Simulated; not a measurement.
Consider the redistribution: `C[SiH](C)Br` + `P[NH][ZnH]` → `C[SiH](C)NP` + `[ZnH][Br]`.

Calculated with an electronic-structure code (gas phase, PBE0-D4/def2-TZVP geometries, no zero-point term in ΔE). CBS: MP2 limit from def2 TZ/QZ plus the TZ coupled-cluster correction, frozen cores. DFT in def2-TZVPP. For Br outer-core shells are correlated without core-valence functions, which leaves a few kJ/mol of doubt a bond. Scalar relativity is left out up to krypton. One conformer a species, not always the lowest.

```csv
level,ΔE (kcal/mol)
B2PLYP,-19.4
CCSD(T)/def2-TZVPP,-19.4
```

Problem. What does CCSD(T)/CBS give? (Estimate.)

Solution. Computed: -19.9 kcal/mol. The listed levels differ from it by 0.5, 0.5 kcal/mol.

Largest T1 diagnostic among the species: 0.016.

From PBE to PBE0 (25 % exact exchange), in def2-TZVPP and without D4, ΔE moves by −2.2 kcal/mol. In def2-TZVPP, CCSD(T) changes the Hartree–Fock value by +6.3 kcal/mol (the triples alone add +0.8 kcal/mol) and MP2 by +7.8 kcal/mol.

Wall-clock times of runs on species here: PBE0-D4/def2-TZVP vibrational analysis (2 runs), 95 s to 2 min each. They ran on 2 to 4 threads of Arm Neoverse V1 or Intel Xeon at 2.6 GHz. Shared hosts; development build.
